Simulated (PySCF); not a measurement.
Telling isomers of C6H8N2 apart by NMR

- PBE0/pcSseg-1 with gauge-including orbitals
- geometry from GFN2-xTB
- program: PySCF 2.14.0 with density-fitted response routines
- fast rotation and ring inversion assumed for equivalent nuclei, relativity neglected, no solvent, one computed conformer

Scale: $^{1}$H (σref 31.72), $^{13}$C (σref 186.93) vs TMS (reference shieldings calculated alike). Where no couplings were computed, multiplicities follow the n + 1 count of equivalent neighbours, and m marks all less simple cases (inequivalent or close neighbours, rings, F or P nearby). Shifts are as computed. Against solution values, carbons near 30 ppm lie about +3 ppm off and those near 130 ppm about +5 ppm. Of 1211 compounds with measured shifts, 218 miss one by over three times the rms of a fit or turn the order of signals round; such compounds aren't used in these exercises. OH and NH positions are gas-phase values without hydrogen bonding to other molecules.

(1) Tabulate the signals of `C=Cc1cn[nH]c1C`, `c1cnn(C2CC2)c1` and their relative energies.

(2) What is the quickest way to tell C=Cc1cn[nH]c1C from c1cnn(C2CC2)c1?

Results:

(1) 
```tsv
SMILES	carbon types	δC	δH	E rel. (kcal/mol)
C=Cc1cn[nH]c1C	2×C 2×CH 1×CH2 1×CH3	140.8, 138.9, 132.9, 123.4, 114.6, 11.8	9.02 (br s, 1H), 7.90 (s, 1H), 6.72 (m, 1H), 5.85 (m, 1H), 5.34 (m, 1H), 2.40 (s, 3H)	0.0
c1cnn(C2CC2)c1	4×CH 2×CH2	142.3, 133.1, 110.3, 34.6, 9.9	7.53 (m, 1H), 7.53 (m, 1H), 6.29 (m, 1H), 3.32 (m, 1H), 1.54 (m, 2H), 0.85 (m, 2H)	11.1
```

Energies are electronic energies at PBE0/pcSseg-1 on these geometries, without zero-point or thermal terms, each for the one conformer computed, which needn't be the lowest.

(2) Count the carbon signals: 6 against 5. The first has a substituted aromatic carbon next to a ring nitrogen (C) at 138.9 ppm, the second a three-membered-ring carbon (CH) at 34.6 ppm. Their most deshielded carbons lie at 140.8 and 142.3 ppm.

Cost: of two timed runs behind this (PBE0/pcSseg-1 NMR shielding; inputs of 16 atoms), the shorter needed 42 s of wall time and the longer 58 s, on one thread (processor not recorded).
